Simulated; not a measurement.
Values are calculated unless marked as measured or tabulated.
Correlation energies from several functionals, in hartree. Species: Rb+ [Kr]; Po+ [Hg] 6p3; Ag [Kr] 4d10 5s1. Code: a radial shooting solver on a logarithmic mesh with Libxc functionals. Model: non-relativistic Kohn-Sham, exchange-only B88, spin-polarised, spherical densities, point nucleus. Every spin shell is full or empty, so the densities are truly spherical. Functionals are evaluated on that one density, not self-consistently.

functional      Rb+      Po+       Ag
PW92        -3.3255  -8.6961  -4.4387
VWN5        -3.3404  -8.7316  -4.4584
PZ          -3.3236  -8.7024  -4.4362
Wigner      -1.9182  -4.4272  -2.4899
Chachiyo    -3.2780  -8.6016  -4.3785
PBE         -1.7902  -5.1281  -2.4696
PBEsol      -2.0438  -5.7378  -2.7974
LYP         -1.7728  -4.5036  -2.3632
P86         -2.0359  -5.7625  -2.7989
AM05        -3.0752  -8.2036  -4.1302
TPSS        -1.7937  -5.1237  -2.4705
revTPSS     -1.8200  -5.1664  -2.5015
SCAN        -1.7830  -5.1575  -2.4741
B95         -2.1564  -6.3691  -2.9925

Cost: 3 timed runs behind this took 0.16 to 0.28 s of wall time each, on one thread (processor not recorded).
